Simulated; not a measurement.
Te4+, configuration [Kr] 4d10 5s1 5d1 (not the ground configuration). Method: scalar-relativistic Kohn-Sham, XLYP, spin-polarised, spherical densities, finite nucleus; open shells are filled with parallel spins first (spin-orbit coupling, left out, can overturn this in heavy ions); Fermi nuclear charge, rms radius 4.7423 fm; computed with a radial shooting solver on a logarithmic mesh with Libxc functionals.

Unscreened Slater integrals over Kohn-Sham orbitals (eV). They are taken over the spin-up orbitals.

integral     value
F0(5d,5d)   8.9459
F2(5d,5d)   4.8400
F4(5d,5d)   3.2976
F0(5d,5s)   10.314
G2(5d,5s)   3.6544
F0(5d,4d)   11.425
F2(5d,4d)   2.6338
F4(5d,4d)   1.1884
G0(5d,4d)  0.68946
G2(5d,4d)  0.82617
G4(5d,4d)  0.67294
F0(5d,4p)   11.612
F2(5d,4p)   2.3034
G1(5d,4p)  0.96732
G3(5d,4p)  0.74205
F0(5s,5s)   13.214
F0(5s,4d)   15.961
G2(5s,4d)   2.1570
F0(5s,4p)   16.329
G1(5s,4p)   1.2451
F0(4d,4d)   25.628
F2(4d,4d)   12.974
F4(4d,4d)   8.5997
F0(4d,4p)   27.504
F2(4d,4p)   13.958
G1(4d,4p)   17.757
G3(4d,4p)   10.988
F0(4p,4p)   29.865
F2(4p,4p)   15.679

Derived for the open shells (J is the average intra-shell exchange parameter used in DFT+U). 5d: Racah B = F2/49 - 5 F4/441 = 0.06139 eV, C = 35 F4/441 = 0.2617 eV, C/B = 4.26, F4/F2 = 0.681, J = (F2 + F4)/14 = 0.5813 eV.

The calculation behind this took 0.34 s of wall time on one thread (processor not recorded).
